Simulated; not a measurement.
`CBC(C)N` + `O=C(O)O` → `CBOC(=O)O` + `CCN`  (ligand exchange at a B–C bond)

Isolated molecules relaxed with PBE0-D4/def2-TZVP; ΔE leaves out vibrations. CCSD(T)/CBS adds triple-zeta CCSD(T) − MP2 to the extrapolated MP2 energy (def2 sets, frozen cores). DFT in def2-TZVPP. Each species was taken in one conformer, which may not be the lowest.

`CBC(C)N`:

Cartesian coordinates in Å:
```
C -1.100 1.044 -1.454
B -0.282 -0.201 -1.008
C 0.085 -0.508 0.483
C 1.581 -0.792 0.624
N -0.296 0.534 1.428
H -2.162 0.762 -1.364
H -0.957 1.912 -0.805
H -0.957 1.328 -2.498
H 0.050 -1.030 -1.814
H -0.430 -1.474 0.681
H 1.825 -1.080 1.652
H 2.167 0.100 0.388
H 1.895 -1.602 -0.037
H -0.143 0.233 2.383
H -1.276 0.772 1.341
```

`O=C(O)O`:

```xyz
6

O     0.565   -0.787    0.893
C     0.050   -0.070    0.080
O    -0.344   -0.438   -1.137
O    -0.219    1.222    0.247
H    -0.132   -1.375   -1.218
H     0.080    1.448    1.136
```

`CBOC(=O)O`:

Z-matrix (Å, degrees):
```
C
B 1 1.550
H 1 1.096 2 109.9
H 1 1.096 2 109.4 3 114.8
H 1 1.091 2 114.1 3 -122.9
O 2 1.381 1 117.8 3 122.6
H 2 1.194 1 123.9 3 -56.1
C 6 1.344 2 122.2 1 173.6
O 8 1.194 6 126.6 2 -22.8
O 8 1.332 6 108.1 2 158.8
H 10 0.965 8 106.4 6 178.1
```

`CCN`:

```xyz
10

C    -0.725   -0.614    0.499
C     0.196   -0.125   -0.609
N     0.980    1.060   -0.302
H    -1.279   -1.506    0.194
H    -1.453    0.156    0.770
H    -0.155   -0.865    1.399
H    -0.391    0.087   -1.508
H     0.893   -0.923   -0.887
H     1.563    0.896    0.511
H     0.370    1.834   -0.067
```

CCSD(T)/CBS gives -28.3 kcal/mol.

Q: Another level gave -28.1 kcal/mol. Which?
A. HF/def2-TZVPP
B. PBE-D4/def2-TZVPP
C. SCS-MP2/def2-TZVPP
D. ωB97X-V/def2-TZVPP

A: D. ωB97X-V -28.1, PBE-D4 -26.7, SCS-MP2/def2-TZVPP -29.0, HF/def2-TZVPP -32.2 kcal/mol.

Largest T1 diagnostic among the species: 0.014.

In def2-TZVPP, CCSD(T) changes the Hartree–Fock value by +3.5 kcal/mol (the triples alone add +0.2 kcal/mol) and MP2 changes it by +4.1 kcal/mol. The D4 term adds +1.3 kcal/mol with B3LYP and +0.7 kcal/mol with PBE0; it sums over pairs of atoms, weighted by their polarisabilities, and B3LYP, whose exchange is more repulsive, gets the larger term.

B3LYP here is the variant with VWN-RPA as its local correlation; programs differ in this.

CCSD(T)/CBS has its own doubt, a few kJ/mol and more with outer-core shells, so smaller differences from it don't rank the levels.

Wall times of runs on species here (6 to 15 atoms): PBE-D4/def2-TZVPP single point (4 runs), 1.2 to 3 s each on 2 to 4 threads; PBE0-D4/def2-TZVPP single point (4 runs), 1.2 to 3.4 s each on 2 to 4 threads; wB97X-V/def2-TZVPP single point (4 runs), 3.1 to 9.5 s each on 2 to 4 threads; PBE0-D4/def2-TZVP relaxation (4 runs), 7.5 to 53 s each on 2 to 4 threads; PBE0-D4/def2-TZVP vibrational analysis (2 runs), 41 to 47 s each on 2 threads; CCSD(T)/def2-TZVPP single point (4 runs), 19 s to 15 min each on 2 to 4 threads. They ran on Arm Neoverse V1 or Arm Neoverse V2 (where recorded). Some hosts were shared, so the times are rough. The program was a development build.
